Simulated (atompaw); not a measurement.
**indium (In): PAW (atompaw) pseudisation with PBE, scalar-relativistic reference atom.**

atompaw 4.2.0.5 input, output lines left out:

```
In 49
GGA-PBE scalarrelativistic loggrid 1500 logderivrange -3 5 201
5 5 4 0 0 0
5 1 1
0 0 0
c
c
c
c
v
c
c
c
v
c
v
2
3.00 2.65 2.30 2.45
y
1.5
n
y
0.95
n
y
2
n
bloechl besselshape
3 0.5 ultrasoft
```

Calculated quality:

```
Cutoffs needed                                           : 30 Ry and 40 Ry (the cutoffs (Ry, on a coarse ladder) from which the occupation-weighted sum of valence levels, in a spherical-Bessel basis at the reference potential, stays within 10 and 1 mRy of its value at 400 Ry)
Ghost test                                               : no extra level below or beside the all-electron valence levels (s, p, d, f tested) (spherical-Bessel basis up to 400 Ry, 20 bohr box)
Lowest eigenvalue of the overlap operator                : 0.03 (p channel)
Overlap eigenvalues printed by atompaw (projector basis) : 0.00945, 0.0734, 0.433, 0.551, 1.18, 9.68
Share of each valence orbital outside the PAW sphere     : 5s 29 %, 5p 63 %, 4d 1 %
```

Generation and tests took about 3.3 s on one core of a shared server CPU.
